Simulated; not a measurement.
```xyz
12

C     0.574    1.915    0.400
C     0.761    1.215   -0.712
Sn    0.073   -0.788   -0.930
C    -0.888   -1.364    0.892
H     0.059    1.505    1.265
H     0.928    2.938    0.504
H     1.286    1.686   -1.541
H    -1.022   -0.886   -2.244
H     1.397   -1.824   -1.265
H    -1.732   -0.704    1.095
H    -0.183   -1.305    1.722
H    -1.253   -2.388    0.814
```

Charge 0, multiplicity 1. Sn takes the def2 core potential.

**Question.** List the r2SCAN/def2-TZVPP orbital energies in eV (the Gaussian-basis code of the program). (An estimate is asked.)

**Answer.** The calculation gave: Occupied: -273.20, -273.15, -272.89, -136.60, -91.41, -91.40, -91.40, -25.87, -25.86, -25.86, -25.73, -25.73, -19.79, -17.86, -14.71, -12.54, -11.41, -10.32, -10.25, -9.85, -8.01, -7.48, -7.07, -6.91. Lowest empty: -1.00, 0.22, 0.50, 0.82, 1.83, 1.95, 2.37, 2.61.
